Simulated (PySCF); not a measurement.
**Assigning NMR signals**

Structure with atom numbers: `[CH2:1]=[CH:2]/[C:3]([CH3:4])=[N:5]/[N:6]=[CH2:7]` (H(Xn): hydrogen on atom n). Ha(C1) is cis to C3; Ha(C7) is cis to N5; Hb(C1) is trans to C3; Hb(C7) is trans to N5.

Method: coordinates at the GFN2-xTB level, GIAO PBE0/pcSseg-1 shieldings, in PySCF 2.14.0 with density-fitted response routines (single conformer, one averaged value for each set of equivalent atoms, gas phase, non-relativistic Hamiltonian).

Referencing at the same level of theory: ¹³C (σref 186.93) and ¹H (σref 31.72) against TMS.

Question: Assign these signals to the numbered atoms. ¹³C{¹H} NMR (computed): δ 147.2 (CH), 131.9 (C), 121.0 (CH2), 113.6 (CH2), 11.6 (CH3).

Answer: 
147.2 → C2, alkene CH: as expected for a trigonal carbon in a double bond
131.9 → C3, C=N carbon
121.0 → C1, terminal =CH2 carbon: the olefinic region
113.6 → C7, C=N carbon
11.6 → C4, methyl carbon: saturated and bonded to C and H only

Question: Assign these signals to the numbered atoms. ¹H NMR (400 MHz, computed): δ 6.70 (m, 1H), 6.14 (m, 1H), 6.07 (m, 1H), 5.58 (m, 1H), 5.52 (m, 1H), 1.81 (s, 3H).

Answer: 
6.70 → H(C2), hydrogen on an alkene CH: olefinic region
6.14 → Ha(C7), hydrogen on a C=N carbon
6.07 → Hb(C7), hydrogen on a C=N carbon
5.58 → Hb(C1), hydrogen on a terminal =CH2 carbon: a vinylic proton, deshielded by the sp2 carbon and the C=C anisotropy
5.52 → Ha(C1), hydrogen on a terminal =CH2 carbon
1.81 → H(C4), hydrogen on a methyl carbon

Ha(C7) and Hb(C7); Hb(C1) and Ha(C1) lie closer than the usual error of such a calculation, so a measured spectrum could show them in the other order.

Shifts are as computed. Against solution values, carbons near 30 ppm lie about +3 ppm off and those near 130 ppm about +5 ppm. Of 1211 compounds with measured shifts, 218 miss one by over three times the rms of a fit or turn the order of signals round; such compounds aren't used in these exercises. No couplings were computed; multiplicities are counted from neighbouring protons, with m where these are inequivalent, close in shift, in a saturated or five-membered ring or joined by F or P, and br s for small geminal =CH2 splittings.

Timing: the PBE0/pcSseg-1 NMR shielding run behind this (15 atoms in its input) needed 17 s of wall time on one thread (processor not recorded).
